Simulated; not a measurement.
Sr4+, 34 electrons, occupied as [Ar] 3d9.5 4s2 4p4 5s0.5 (fractional occupations, a model configuration).

Calculated with a radial shooting solver on a logarithmic mesh with Libxc functionals: scalar-relativistic Kohn-Sham, PBE, spin-unpolarised, spherical densities, finite nucleus; Fermi nuclear charge, rms radius 4.224 fm.

Energy parts (hartree):
| part | energy |
|---|---|
| total | -3172.39744 |
| kinetic | 3253.50408 |
| electron-nucleus | -7569.05198 |
| Hartree | 1246.03851 |
| exchange-correlation | -102.88805 |

Orbitals (lengths in bohr, moments of r in powers of bohr):
orbital,occ.,eigenvalue (hartree),<1/r>,<r^2>
1s,2,-588.0076,38.99,0.002067
2s,2,-81.64000,8.704,0.03506
2p,6,-72.80424,8.497,0.02764
3s,2,-14.45911,2.934,0.2749
3p,6,-11.60266,2.781,0.2857
3d,9.5,-6.89712,2.537,0.2915
4s,2,-3.26922,1.061,1.826
4p,4,-2.52985,0.9473,2.242
4d,0,-1.47116,0.7230,3.747
5s,0.5,-1.20950,0.4689,8.904
5p,0,-0.99716,0.4163,11.30

The highest occupied level is 5s at -32.912 eV. The configuration is held as typed, so some empty levels lie below it. Summed over all electrons, <r^2> = 22.34 bohr^2, which gives a Langevin (diamagnetic) susceptibility term of -17.7 x 10^-6 cm^3/mol. The density falls to 0.001 e/bohr^3 at r = 3.55 bohr. The electron density at the nucleus is 6.202e+04 e/bohr^3 (large components only).

Run time: the run behind this took 0.14 s on one thread (processor not recorded).
